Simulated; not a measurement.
Reactions of BrH3OSiZn, SMILES `[ZnH][O][SiH2]Br`.

Isolated molecules relaxed with PBE0-D4/def2-TZVP; ΔE leaves out vibrations. CCSD(T)/CBS is the MP2 limit (def2-TZVPP, def2-QZVPP) plus CCSD(T) − MP2 in def2-TZVPP, frozen cores. This one scheme is used for every species, atoms too. No spin–orbit coupling; open shells (•) take unrestricted orbitals. Spin–orbit coupling would lower the free atoms: a little for O, Si; clearly for Br. Bonds to Br, Zn are less sure, by a few kJ/mol each and by 10 to 20 or more in all where they break to atoms, as the def2 sets lack core-valence functions. Scalar relativity is left out up to krypton. Each species was taken in one conformer, which may not be the lowest.

Order these by ΔE at CCSD(T)/CBS, lowest first. (An estimate is asked.)
A. `[ZnH][O][SiH2]Br` + `FCCl` → `Cl[SiH2]Br` + `FC[O][ZnH]`
B. `[ZnH][O][SiH2]Br` + `B[SiH2]Cl` → `Cl[SiH2][ZnH]` + `BO[SiH2]Br`
C. `[ZnH][O][SiH2]Br` → Br• + 3 H• + O• + Si• + Zn (atom)
D. `[ZnH][O][SiH2]Br` + `CC(Br)Br` → `C[SiH2][O][ZnH]` + `BrC(Br)Br`
E. `[ZnH][O][SiH2]Br` + `NCF` → `[NH2][ZnH]` + `FCO[SiH2]Br`
F. `[ZnH][O][SiH2]Br` + `F[SiH3]` → `[SiH3]Br` + `F[SiH2][O][ZnH]`

B (-0.83 eV), F (-0.08 eV), A (+0.19 eV), E (+0.94 eV), D (+1.74 eV), C (+21.00 eV).

Largest T1 diagnostic: 0.017, for Zn (atom).

Wall times of runs on species here: PBE0-D4/def2-TZVP vibrational analysis (14 runs), 7.5 s to 2.3 min each. They ran on 2 to 4 threads of various AMD EPYC and Arm Neoverse processors (where recorded), plus one NVIDIA H100 GPU for one of the runs. Some shared hosts and GPUs; development build.
